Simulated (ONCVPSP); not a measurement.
Scattering properties, ONCV potential for Ac (Z = 89)

| Property | Result |
| --- | --- |
| Element | Ac (Z = 89) |
| Generator | ONCVPSP 4.0.1 |
| Type | optimised norm-conserving Vanderbilt (ONCV) |
| Functional | PBEsol |
| Relativity | non-relativistic |
| Frozen core | [Xe] 4f14 5d10 |
| Valence charge | 11 |
| Reference configuration | 6s2 6p6 6d1 7s0.5 (charge +1.5) |
| Partial waves | 6s+7s: rc 3.30 bohr, ncon 5, nbas 10, qcut 4.6 1/bohr, 3 projectors, debl 0.7 Ha; 6p: rc 2.75 bohr, ncon 4, nbas 9, qcut 4.3 1/bohr, 2 projectors, debl 2.8 Ha; 6d: rc 3.35 bohr, ncon 4, nbas 9, qcut 4.4 1/bohr, 2 projectors, debl 2.3 Ha; f scattering state at 0.34 Ha: rc 3.05 bohr, ncon 4, nbas 7, qcut 3.2 1/bohr, 2 projectors, debl 3 Ha |
| Local potential | polynomial inside 1.95 bohr (lpopt 5, dvloc0 -1 Ha) |
| Core correction | Teter function, fcfact 4, rcfact 1.05 |

In the f channel the program set the typed energies aside and used -0.510, 2.490 Ha.

The phase is arctan(r·R′/R) of the radial function R(r), unwrapped; energies in Ha, scanned from -3 to 5 Ha. A pole is an energy at which the radial function vanishes at the test radius. The pseudo phase is shifted by a multiple of π to meet the all-electron one at the reference energy, and phase errors are pseudo minus all-electron; the curves can meet again beyond the range given. Levels narrower than the energy grid can be missing from the lists of poles.

```json
{"channel": "s", "radius (bohr)": "3.35", "reference energy (Ha)": "-0.36", "poles, all-electron": "-1.45, 0.94, 4.41", "poles, pseudo": "-1.45, 0.94, 4.38", "unbroken range about the reference energy with phases within 0.05 rad": "the whole range", "phase error 1 Ha above the reference energy (rad)": "-0.000"}
{"channel": "p", "radius (bohr)": "2.80", "reference energy (Ha)": "-1.05", "poles, all-electron": "-0.72, 2.92", "poles, pseudo": "-0.72, 2.78, 3.59", "unbroken range about the reference energy with phases within 0.05 rad": "below 3.0", "phase error 1 Ha above the reference energy (rad)": "-0.004"}
{"channel": "d", "radius (bohr)": "3.41", "reference energy (Ha)": "-0.42", "poles, all-electron": "-0.11, 2.21", "poles, pseudo": "-0.11, 2.20, 4.13", "unbroken range about the reference energy with phases within 0.05 rad": "below 3.1", "phase error 1 Ha above the reference energy (rad)": "-0.016"}
{"channel": "f", "radius (bohr)": "3.10", "reference energy (Ha)": "-0.51", "poles, all-electron": "-0.45, 1.49, 4.68", "poles, pseudo": "-0.41, 2.52", "unbroken range about the reference energy with phases within 0.05 rad": "-0.5 to -0.5", "phase error 1 Ha above the reference energy (rad)": "+2.366"}
```

Note: ghosts flagged at negative energy: f at -3750.4 eV; GHOST(+) flagged for s at 17.9 eV, f at 68.6 eV, p at 86.6 eV, f at 373.1 eV. A true bound ghost makes a file unfit for plane-wave use.

Phases in the p channel:

```csv
E (Ha),all-electron,pseudo
-2.98,1.351,1.351
-2.54,1.310,1.309
-2.10,1.231,1.230
-1.66,0.997,0.995
-1.22,-0.785,-0.786
-0.78,-1.540,-1.541
-0.34,-1.722,-1.724
0.10,-1.915,-1.921
0.54,-2.515,-2.541
0.98,-4.044,-4.055
1.42,-4.452,-4.452
1.86,-4.581,-4.581
2.30,-4.649,-4.651
2.74,-4.696,-4.707
3.18,-4.735,-5.055
3.62,-4.776,-7.858
4.06,-4.829,-7.908
4.50,-4.922,-7.959
4.94,-5.202,-8.041
```

Time and hardware: the ONCVPSP run behind this needed 5.5 s of wall time on one thread (processor not recorded).
